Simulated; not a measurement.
Problem. These are the eigenvalues of the occupied orbitals of an atom or ion with whole-number occupations (hartree). Calculated with a radial shooting solver on a logarithmic mesh with Libxc functionals: Dirac Kohn-Sham, PBE, spin-unpolarised, spherical densities, finite nucleus; Fermi nuclear charge, rms radius of each element as measured or else 0.836 A^(1/3) + 0.57 fm.

orbital  eigenvalue
1s1/2     -6552.611
2s1/2     -1328.828
2p1/2     -1293.785
2p3/2     -952.1588
3s1/2     -367.0868
3p1/2     -350.0248
3p3/2     -267.9293
3d3/2     -241.0997
3d5/2     -226.5843
4s1/2     -116.4579
4p1/2     -108.1840
4p3/2     -84.97302
4d3/2     -72.04486
4d5/2     -68.17660
4f5/2     -51.21680
4f7/2     -50.08702
5s1/2     -42.68138
5p1/2     -39.01143
5p3/2     -32.26298
5d3/2     -26.80501
5d5/2     -25.77327
6s1/2     -20.07837
5f5/2     -19.18372
5f7/2     -18.93651

Which element is it, and in what charge state? The configuration may be excited.

Solution. Z = 109, meitnerium, charge +22: Mt22+ in [Hg] 5f(5/2: 6, 7/2: 1). The list shows which subshells hold electrons but not how many an open one holds; the 1s level, -6552.6 hartree, gives Z - s = 114.5 by -(Z - s)^2/2, which with screening and relativity narrows Z to a few neighbours, and the depths of the outer levels then fix element, charge and occupations together.

Timing: the run behind this took 0.19 s on one thread (processor not recorded).
